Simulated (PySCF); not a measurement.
PySCF input (BP86/def2-TZVPD):

```python
from pyscf import gto, scf, dft

mol = gto.M(
    atom='''
    Ga   -0.00000000   -0.00000000   -0.80876693
    P     0.00000000    0.00000000    1.67145166
    ''',
    basis='def2-tzvpd',
    charge=0,
    spin=2,
    symmetry='C2v',
    verbose=4,
)

mf = dft.UKS(mol, xc='bp86').density_fit(auxbasis='def2-universal-jkfit')
mf.grids.level = 3
mf.conv_tol = 1e-9
mf.max_cycle = 100
mf.max_memory = 1500
mf.kernel()
if not mf.converged:
    mf = mf.newton()
    mf.kernel(mf.make_rdm1())
mf.analyze()
```

End of the output:

```
Extra cycle  E= -2266.44916202748  delta_E= -5.91e-12  |g|= 2.38e-06  |ddm|= 6.07e-06
converged SCF energy = -2266.44916202748  <S^2> = 2.0059746  2S+1 = 3.0039804
**** SCF Summaries ****
Total Energy =                       -2266.449162027484363
Nuclear Repulsion Energy =              99.211982391358504
One-electron Energy =                -3353.503832714738110
Two-electron Energy =                  987.842688295894959
Two-electron Coulomb Energy =         1086.333107025333447
DFT Exchange-Correlation Energy =      -98.490418729438488
HOMO-LUMO gap [eV] =                     0.425419143303980
Wave-function symmetry = A2
alpha occupancy for each irrep:     A1   A2   B1   B2
                                    13    1    5    5
beta  occupancy for each irrep:     A1   A2   B1   B2
                                    13    1    4    4
**** MO energy ****
alpha MO #1 (A1 #1), energy= -371.063505154721 occ= 1
alpha MO #2 (A1 #2), energy= -76.3610608713865 occ= 1
alpha MO #3 (A1 #3), energy= -45.3606397083724 occ= 1
alpha MO #4 (B2 #1), energy= -40.2030668630597 occ= 1
alpha MO #5 (B1 #1), energy= -40.2030668617526 occ= 1
alpha MO #6 (A1 #4), energy= -40.2003808378607 occ= 1
alpha MO #7 (A1 #5), energy= -6.31769573640979 occ= 1
alpha MO #8 (A1 #6), energy= -5.2736719236613 occ= 1
alpha MO #9 (B1 #2), energy= -4.53802336524786 occ= 1
alpha MO #10 (B2 #2), energy= -4.53802336367255 occ= 1
alpha MO #11 (A1 #7), energy= -4.52671686336836 occ= 1
alpha MO #12 (B1 #3), energy= -3.60230688696371 occ= 1
alpha MO #13 (B2 #3), energy= -3.60230688664635 occ= 1
alpha MO #14 (A1 #8), energy= -3.59384799453627 occ= 1
alpha MO #15 (A2 #1), energy= -0.738708663422369 occ= 1
alpha MO #16 (A1 #9), energy= -0.73870763566115 occ= 1
alpha MO #17 (B1 #4), energy= -0.73220377390378 occ= 1
alpha MO #18 (B2 #4), energy= -0.732203773651172 occ= 1
alpha MO #19 (A1 #10), energy= -0.731324187842596 occ= 1
alpha MO #20 (A1 #11), energy= -0.524360932693106 occ= 1
alpha MO #21 (A1 #12), energy= -0.333232738484741 occ= 1
alpha MO #22 (B1 #5), energy= -0.222903126082586 occ= 1
alpha MO #23 (B2 #5), energy= -0.222903118973069 occ= 1
alpha MO #24 (A1 #13), energy= -0.189332222413698 occ= 1
alpha MO #25 (B1 #6), energy= -0.0920912547736936 occ= 0
alpha MO #26 (B2 #6), energy= -0.0920912540730994 occ= 0
alpha MO #27 (A1 #14), energy= -0.0119537616917835 occ= 0
alpha MO #28 (A1 #15), energy= 0.00442160695481242 occ= 0
alpha MO #29 (A1 #16), energy= 0.0492628235279611 occ= 0
alpha MO #30 (A2 #2), energy= 0.0492629164251781 occ= 0
alpha MO #31 (A1 #17), energy= 0.0714788975920083 occ= 0
alpha MO #32 (B1 #7), energy= 0.0764105236830046 occ= 0
alpha MO #33 (B2 #7), energy= 0.0764105267403066 occ= 0
alpha MO #34 (A1 #18), energy= 0.0765339501256128 occ= 0
alpha MO #35 (B1 #8), energy= 0.108252558787951 occ= 0
alpha MO #36 (B2 #8), energy= 0.108252562514227 occ= 0
alpha MO #37 (A2 #3), energy= 0.119225635847532 occ= 0
alpha MO #38 (A1 #19), energy= 0.1192256954925 occ= 0
alpha MO #39 (A1 #20), energy= 0.126097195494548 occ= 0
alpha MO #40 (B1 #9), energy= 0.212978588374403 occ= 0
alpha MO #41 (B2 #9), energy= 0.212978589866554 occ= 0
alpha MO #42 (A2 #4), energy= 0.247903940483028 occ= 0
alpha MO #43 (A1 #21), energy= 0.247904753675025 occ= 0
alpha MO #44 (A1 #22), energy= 0.261521304597157 occ= 0
alpha MO #45 (B1 #10), energy= 0.275639928661285 occ= 0
alpha MO #46 (B2 #10), energy= 0.275639930861137 occ= 0
alpha MO #47 (A1 #23), energy= 0.315646658950428 occ= 0
alpha MO #48 (B1 #11), energy= 0.34298616837254 occ= 0
alpha MO #49 (B2 #11), energy= 0.342986173026002 occ= 0
alpha MO #50 (A1 #24), energy= 0.34440340376341 occ= 0
alpha MO #51 (A2 #5), energy= 0.377960928377542 occ= 0
alpha MO #52 (A1 #25), energy= 0.377961204099879 occ= 0
alpha MO #53 (B1 #12), energy= 0.39954948726612 occ= 0
alpha MO #54 (B2 #12), energy= 0.399549491594914 occ= 0
alpha MO #55 (A1 #26), energy= 0.409154969459928 occ= 0
alpha MO #56 (A1 #27), energy= 0.4644403214274 occ= 0
alpha MO #57 (A1 #28), energy= 0.685070036607316 occ= 0
alpha MO #58 (B2 #13), energy= 0.833990796446026 occ= 0
alpha MO #59 (B1 #13), energy= 0.833990797611476 occ= 0
alpha MO #60 (A1 #29), energy= 0.845330451023372 occ= 0
alpha MO #61 (A2 #6), energy= 0.845331231990576 occ= 0
alpha MO #62 (A2 #7), energy= 0.864016241567588 occ= 0
alpha MO #63 (A1 #30), energy= 0.864017234689451 occ= 0
alpha MO #64 (B1 #14), energy= 0.867614202349343 occ= 0
alpha MO #65 (B2 #14), energy= 0.867614202348871 occ= 0
alpha MO #66 (A1 #31), energy= 0.896746195288197 occ= 0
alpha MO #67 (B2 #15), energy= 0.9836739069336 occ= 0
alpha MO #68 (B1 #15), energy= 0.983673909762393 occ= 0
alpha MO #69 (A1 #32), energy= 1.09945859422524 occ= 0
alpha MO #70 (B1 #16), energy= 1.24571401838248 occ= 0
alpha MO #71 (B2 #16), energy= 1.24571401838243 occ= 0
alpha MO #72 (A1 #33), energy= 1.27692997397946 occ= 0
alpha MO #73 (A2 #8), energy= 1.27693077466845 occ= 0
alpha MO #74 (B1 #17), energy= 1.29131900768955 occ= 0
alpha MO #75 (B2 #17), energy= 1.291319016303 occ= 0
alpha MO #76 (A2 #9), energy= 1.32103391137485 occ= 0
alpha MO #77 (A1 #34), energy= 1.32103452749775 occ= 0
alpha MO #78 (A1 #35), energy= 1.35020987043029 occ= 0
alpha MO #79 (B1 #18), energy= 1.47389666452012 occ= 0
alpha MO #80 (B2 #18), energy= 1.47389667335336 occ= 0
alpha MO #81 (A1 #36), energy= 1.55428493618657 occ= 0
alpha MO #82 (B1 #19), energy= 1.58987690519833 occ= 0
alpha MO #83 (B2 #19), energy= 1.58987690933854 occ= 0
alpha MO #84 (A1 #37), energy= 1.82626782074272 occ= 0
alpha MO #85 (A1 #38), energy= 2.24830292156376 occ= 0
alpha MO #86 (A2 #10), energy= 2.24831262922777 occ= 0
alpha MO #87 (B2 #20), energy= 2.31036064822505 occ= 0
alpha MO #88 (B1 #20), energy= 2.31036064982575 occ= 0
alpha MO #89 (A1 #39), energy= 2.33424836316077 occ= 0
alpha MO #90 (B1 #21), energy= 3.05297629059964 occ= 0
alpha MO #91 (B2 #21), energy= 3.05297629106148 occ= 0
alpha MO #92 (A1 #40), energy= 3.53717069990071 occ= 0
alpha MO #93 (A1 #41), energy= 4.31761789191597 occ= 0
alpha MO #94 (B1 #22), energy= 7.10912801392681 occ= 0
alpha MO #95 (B2 #22), energy= 7.10912801958999 occ= 0
alpha MO #96 (A1 #42), energy= 7.33794704249775 occ= 0
alpha MO #97 (A1 #43), energy= 13.1987145252566 occ= 0
beta  MO #1 (A1 #1), energy= -371.06342891471 occ= 1
beta  MO #2 (A1 #2), energy= -76.3544927045033 occ= 1
beta  MO #3 (A1 #3), energy= -45.3605497986631 occ= 1
beta  MO #4 (B2 #1), energy= -40.2029259468031 occ= 1
beta  MO #5 (B1 #1), energy= -40.2029259451058 occ= 1
[...]
```
